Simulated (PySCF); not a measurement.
## Finite-field polarisability of C⁻ (carbon, charge -1)

[He] 2s2 2p3, high-spin 4S determinant. Calculation: PySCF 2.14, in x2c-TZVPPall with one added diffuse shell each of s, p, d type (6s4p3d1f, 40 functions); the spin-free X2C one-electron Hamiltonian (Gaussian nucleus). Frozen: 1s2. Energy changes in a uniform field (μhartree):

```json
{"axis": "x", "F (au)": "0.0023", "HF": "-102.619", "MP2": "-116.450", "CCSD": "-119.326", "CCSD(T)": "-124.332"}
{"axis": "x", "F (au)": "0.0046", "HF": "-411.988", "MP2": "-467.453", "CCSD": "-479.107", "CCSD(T)": "-499.185"}
```

(1) Derive α along x at CCSD(T) from the two fields.

(2) And the mean polarisability at each level?

The polarisability of an anion needs two sets of diffuse s and p functions; this basis lacks them, so these values show the method and not the converged property.

## Answers

(1) With ΔE = −αF²/2 − γF⁴/24, α = −(16 ΔE(F) − ΔE(2F))/(6F²) = 46.95 bohr³.

(2) HF 38.75, MP2 43.97, CCSD 45.06, CCSD(T) 46.95 bohr³.
